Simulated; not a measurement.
Geometry optimisation, DFT PBEsol, scalar-relativistic, plane waves, PAW.

Input:

```yaml
crystal:
  lattice:
    - [7.67918, 0.0, 0.0]
    - [0.0, 7.67918, 0.0]
    - [0.0, 0.0, 20.79802]
  atoms:
    - { symbol: H, position: [0.409392, 0.0, 0.0480815] }
    - { symbol: H, position: [0.090608, 0.0, 0.0480815] }
    - { symbol: H, position: [0.909392, 0.0, 0.0480815] }
    - { symbol: H, position: [0.590608, 0.0, 0.0480815] }
    - { symbol: H, position: [0.409392, 0.5, 0.0480815] }
    - { symbol: H, position: [0.090608, 0.5, 0.0480815] }
    - { symbol: H, position: [0.909392, 0.5, 0.0480815] }
    - { symbol: H, position: [0.590608, 0.5, 0.0480815] }
    - { symbol: Si, position: [0.25, 0.0, 0.089696] }
    - { symbol: Si, position: [0.75, 0.0, 0.089696] }
    - { symbol: Si, position: [0.25, 0.5, 0.089696] }
    - { symbol: Si, position: [0.75, 0.5, 0.089696] }
    - { symbol: Si, position: [0.25, 0.25, 0.1549667] }
    - { symbol: Si, position: [0.75, 0.25, 0.1549667] }
    - { symbol: Si, position: [0.25, 0.75, 0.1549667] }
    - { symbol: Si, position: [0.75, 0.75, 0.1549667] }
    - { symbol: Si, position: [0.0, 0.25, 0.2202373] }
    - { symbol: Si, position: [0.5, 0.25, 0.2202373] }
    - { symbol: Si, position: [0.0, 0.75, 0.2202373] }
    - { symbol: Si, position: [0.5, 0.75, 0.2202373] }
    - { symbol: Si, position: [0.0, 0.0, 0.285508] }
    - { symbol: Si, position: [0.5, 0.0, 0.285508] }
    - { symbol: Si, position: [0.0, 0.5, 0.285508] }
    - { symbol: Si, position: [0.5, 0.5, 0.285508] }
    - { symbol: Si, position: [0.25, 0.0969069, 0.3459704] }
    - { symbol: Si, position: [0.75, 0.0969069, 0.3459704] }
    - { symbol: Si, position: [0.25, 0.4030931, 0.3459704] }
    - { symbol: Si, position: [0.75, 0.4030931, 0.3459704] }
    - { symbol: F, position: [0.75, 0.0192055, 0.423022] }
    - { symbol: F, position: [0.25, 0.4807945, 0.423022] }
    - { symbol: F, position: [0.75, 0.4807945, 0.423022] }
    - { symbol: F, position: [0.9210207, 0.6551644, 0.4081167] }
basis:
  ecutwfc: 420.0
kpoints:
  mp_grid: { grid: [2, 2, 1] }
hamiltonian:
  xc: pbesol
  pseudopotentials: { kind: paw, paw: { folder: soft_1 } }
scf:
  occupations: { method: gaussian, width: 0.02 }
  lower_state_search: "off"
relax:
  f_tol: 0.03
  max_steps: 60
  adjacent_minimum: "off"
  constraints: [{ sites: [0, 1, 2, 3, 4, 5, 6, 7, 8, 9, 10, 11] }]
```

Command:

```bash
$ dft run input.yaml --threads 2 --pin off --max-ram 5120MiB --backend cpu --events-out ev --progress --plain --runs-dir out
```

Problem. Where does it end, and by what steps?

Solution. The run converged. Limits of this set-up: coarse k mesh, thin slab, slab without dipole correction, PAW files made for another functional. After 13 steps the energy has fallen by 4.445 eV; F32 moved furthest, 1.02 Å. Joined: Si17–Si25 (3.45 → 2.63 Å), Si23–F32 (2.88 → 1.66 Å).

```csv
step,energy less start (eV),largest force component (eV/Å),accepted
0,0.0000,3.082,yes
1,-1.4536,2.224,yes
2,-2.4386,1.978,yes
3,-3.0774,1.724,yes
4,-3.5683,1.243,yes
5,-3.9638,0.768,yes
6,-4.1871,0.362,yes
7,-4.3352,0.350,yes
8,-4.4047,0.510,yes
9,-4.4102,0.665,yes
10,-4.3605,0.680,no
11,-4.4435,0.092,yes
12,-4.4243,0.378,no
13,-4.4452,0.013,yes
```

```xyz
32
Lattice="7.6792 0.0000 0.0000 0.0000 7.6792 0.0000 0.0000 0.0000 20.7980" Properties=species:S:1:pos:R:3
H 3.144 0.000 1.000
H 0.696 0.000 1.000
H 6.983 0.000 1.000
H 4.535 0.000 1.000
H 3.144 3.840 1.000
H 0.696 3.840 1.000
H 6.983 3.840 1.000
H 4.535 3.840 1.000
Si 1.920 0.000 1.865
Si 5.759 0.000 1.865
Si 1.920 3.840 1.865
Si 5.759 3.840 1.865
Si 1.980 1.926 3.148
Si 5.950 1.921 3.217
Si 1.834 5.762 3.234
Si 5.676 5.754 3.220
Si 0.192 2.300 4.653
Si 3.941 1.965 4.402
Si -0.114 5.773 4.601
Si 3.742 5.788 4.593
Si -0.419 0.152 5.682
Si 3.590 0.119 5.813
Si -0.179 4.364 6.498
Si 3.705 3.804 5.838
Si 1.516 0.977 6.502
Si 5.458 0.819 7.046
Si 1.774 3.246 7.073
Si 5.540 3.210 7.148
F 5.615 0.226 8.532
F 2.150 3.401 8.639
F 5.349 3.569 8.713
F 7.377 5.549 7.658
```

Whether the end is a true minimum wasn't checked by a vibrational analysis.

Run time: 2.9 min on 2 threads of Arm Neoverse V1, with other jobs on the host, peak memory 1.7 GiB.
